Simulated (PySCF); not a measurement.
A calculation to check before its numbers are used.

A geometry optimisation on C6H6N4PdS2, SMILES `C[N+]#[C-]->[Pd](<-[C-]#[N+]C)([S]C#N)[S]C#N` (singlet state). Level of theory: PBE0-D3(BJ)/def2-SVP geometry optimisation, gas phase, def2 core potentials past Kr (PySCF).

Driver input (Å, GFN2-xTB start):

```
{"job": {"xc": "PBE0", "basis": "def2-SVP", "d3": "d3bj", "grid": 1, "maxiter": 30, "shake": 0.03, "kind": "geom"}, "charge": 0, "multiplicity": 1}
Pd     0.0592    -0.0673     0.0136
S      2.3495     0.0115     0.4691
C      2.1101    -0.0002    -1.2070
N      2.1395     0.0023    -2.3415
C     -0.0206     1.9225    -0.0221
N     -0.0240     3.1149     0.0025
C      0.0168     4.4823     0.0121
H     -0.7606     4.8624     0.6525
H     -0.1894     4.8645    -0.9464
H      0.9452     4.8412     0.4010
S     -2.3963    -0.0131    -0.4476
C     -2.1567    -0.0477     1.2023
N     -2.1258    -0.0552     2.3024
C     -0.0401    -1.9174     0.0116
N     -0.0011    -3.1155    -0.0101
C      0.0130    -4.4288     0.0102
H      0.8799    -4.7939    -0.5884
H     -0.9354    -4.8154    -0.4525
H      0.0740    -4.8536     1.0230
```

Output:

```
step   0  E = -1374.06692468  max force = 0.196785
step   1  E = -1374.11428889  max force = 0.023305
step   2  E = -1374.12274786  max force = 0.015229
step   3  E = -1374.12847215  max force = 0.023660
step   4  E = -1374.13025064  max force = 0.013642
step   5  E = -1374.13107737  max force = 0.004375
step   6  E = -1374.13131905  max force = 0.003804
step   7  E = -1374.13146774  max force = 0.003233
step   8  E = -1374.13155163  max force = 0.002957
step   9  E = -1374.13159603  max force = 0.001107
step  10  E = -1374.13162461  max force = 0.001367
step  11  E = -1374.13169518  max force = 0.003491
step  12  E = -1374.13208165  max force = 0.009878
step  13  E = -1374.13252047  max force = 0.003422
step  14  E = -1374.13291968  max force = 0.004731
step  15  E = -1374.13330095  max force = 0.008716
step  16  E = -1374.13335216  max force = 0.014604
step  17  E = -1374.13448555  max force = 0.008855
step  18  E = -1374.13537210  max force = 0.004185
step  19  E = -1374.13861152  max force = 0.009278
step  20  E = -1374.13686470  max force = 0.017388
step  21  E = -1374.14096877  max force = 0.013614
step  22  E = -1374.13995536  max force = 0.011800
step  23  E = -1374.14244946  max force = 0.004444
step  24  E = -1374.14270946  max force = 0.005450
step  25  E = -1374.14351993  max force = 0.002012
step  26  E = -1374.14394446  max force = 0.002231
step  27  E = -1374.14426241  max force = 0.001543
step  28  E = -1374.14472245  max force = 0.001492
step  29  E = -1374.14482947  max force = 0.001418
step  30  E = -1374.14499071  max force = 0.001373
optimisation not converged
```

Energies are in Eh and forces in Eh/bohr.

Question: Which diagnosis fits best?
A. step limit reached with the energy nearly constant
B. step limit reached while the energy was still falling
C. step limit reached with the energy going up and down

Answer: B. After 31 gradient evaluations the largest force component was 0.00137 Eh/bohr against a threshold of 0.00045, and over the last 5 steps the energy changed by -0.923 kcal/mol in all, within a range of 0.923 kcal/mol, the last step by -0.101 kcal/mol. The energy rose in 2 of the 30 steps.

Question: How can it be mended?

Answer: Restart from the last geometry with more steps, and check at the end whether the bonding still matches the drawn structure.

Run time: the PBE0-D3(BJ)/def2-SVP geometry optimisation behind this (19 atoms in its input) lasted 21 min of wall time on one thread of Arm Neoverse V2, with a peak memory of 1.6 GiB. The host was shared with other jobs.
